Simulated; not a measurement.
Reactions of C$_{2}$H$_{7}$NSi, SMILES `C=NC[SiH3]`.

Computed with an electronic-structure code on PBE0-D4/def2-TZVP structures; ΔE is electronic, products minus reactants. CBS: MP2 limit from def2 TZ/QZ plus the TZ coupled-cluster correction, frozen cores. This one scheme is used for every species. DFT in def2-TZVPP. def2 core potentials past Kr. For In, Sb outer-core shells are correlated without core-valence functions, which leaves a few kJ/mol of doubt a bond. Scalar relativity is left out up to krypton. One conformer a species, not always the lowest.

```
                                                                          reaction  PBE0-D4 (kJ/mol)  CCSD(T)/CBS(def2) (kJ/mol)
          `C=NC[SiH3]` + `C[O][In]([OH])[OH]` → `C[O][In]([OH])[O][SiH3]` + `C=NC`              -102                        -112
                                               `C=NC[SiH3]` + H–F → `C=NCF` + SiH₄                47                          55
`C=NC[SiH3]` + `[OH][In]([SH])[O][SiH3]` → `[SiH3][O][In]([SH])[O][SiH3]` + `C=NC`              -100                        -111
                                   `C=NC[SiH3]` + `[SiH3]S` → `C=NCS[SiH3]` + SiH₄                34                          34
                                       `C=NC[SiH3]` + `NCF` → `FCNC[SiH3]` + `C=N`                24                          20
                                   `C=NC[SiH3]` + `BOCC` → `BOC(C)[SiH3]` + `C=NC`                13                          12
                             `C=NC[SiH3]` + `N[SiH2]F` → `F[SiH2]NC[SiH3]` + `C=N`                36                          36
                           `C=NC[SiH3]` + `C[O][ZnH]` → `[SiH3]C[O][ZnH]` + `C=NC`                 3                           4
          `C=NC[SiH3]` + `[CH2]1[SiH2][SbH]1` → `[SiH3][SiH]1[CH2][SbH]1` + `C=NC`               -33                         -26
                               `C=NC[SiH3]` + `BC(=C)O` → `C=C(O)B[SiH3]` + `C=NC`                -2                           5
```

Largest T1 diagnostic: 0.017, for `C[O][In]([OH])[OH]`.

Wall times of runs on species here (2 to 14 atoms): PBE0-D4/def2-TZVPP single point (24 runs), 0.15 to 15 s each on 2 to 4 threads, plus one NVIDIA H100 GPU for one of the runs; PBE0-D4/def2-TZVP vibrational analysis (17 runs), 1.2 s to 6.8 min each on 2 to 4 threads. They ran on various AMD EPYC, Arm Neoverse and Intel Xeon processors (where recorded). Some hosts and some GPUs were shared with other jobs. The program was a development build.
